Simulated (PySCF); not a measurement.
Geometry (Å), atoms numbered from 1 in this order:
```xyz
16

Pd    0.2488   -0.0925   -0.6150
C    -0.7179   -0.2902    1.3986
C    -0.2326    1.0841    1.4155
C     1.1479    1.0389    1.2996
C     1.5413   -0.3624    1.2293
C     0.3990   -1.1690    1.4323
H    -1.7617   -0.5849    1.5115
H    -0.8556    1.9763    1.4580
H     1.8247    1.8878    1.2181
H     2.5678   -0.7162    1.1375
H     0.3702   -2.2554    1.4857
I     2.0153   -0.1055   -2.5519
P    -1.2960   -0.1059   -2.2169
H    -1.3069    0.9611   -3.1482
H    -2.6764   -0.1036   -1.8683
H    -1.3023   -1.1965   -3.1196
```

Geometry: PBE0-D3(BJ)/def2-SVP; GIAO shifts from PySCF 2.14.0 with density-fitted response routines, gas phase, scalar relativity only through the core potential, averaged over equivalent atoms.

At PBE0/pcSseg-1 (def2-TZVP on I, def2-TZVP on Pd) (239 basis functions, 2.5 min wall time on 1 thread of an Intel Xeon, shared host):
| atoms | δ (ppm) |
| --- | --- |
| C2/C3/C4/C5/C6 | 103.6 |
| H7/H8/H9/H10/H11 | 5.71 |
| H14/H15/H16 | 4.26 |
| P13 | -147.6 |

Shifts are taken against calculated references (same method and geometry level): TMS for ¹³C (σ = 184.41 ppm), ¹H (σ = 31.27 ppm); H3PO4 for ³¹P (σ = 310.13 ppm).

Task: Estimate the result of repeating the calculation with KT2/pcSseg-1 (def2-TZVP on I, def2-TZVP on Pd).

Result: 
```csv
atoms,"δ at KT2/pcSseg-1 (def2-TZVP on I, def2-TZVP on Pd)",change
C2/C3/C4/C5/C6,96.2,-7.4
H7/H8/H9/H10/H11,5.64,-0.07
H14/H15/H16,4.45,+0.19
P13,-153.1,-5.5
```

Scale: ¹³C (σref 183.22), ¹H (σref 31.18) vs TMS; ³¹P (σref 325.43) against H3PO4 (reference shieldings calculated alike).

The largest change is at C2/C3/C4/C5/C6 (carbon bonded to 2 C, Pd, H). Cost: 239 basis functions, 3.1 min wall time on 1 thread of an Intel Xeon, shared host.

I, Pd is described by an effective core potential, so it has no shielding of its own here; spin–orbit effects on the atoms bonded to it, which can be large, are absent, and the values of these neighbours are rough. Experimental scales use liquid or dissolved standards, which lie at an offset from isolated H3PO4.
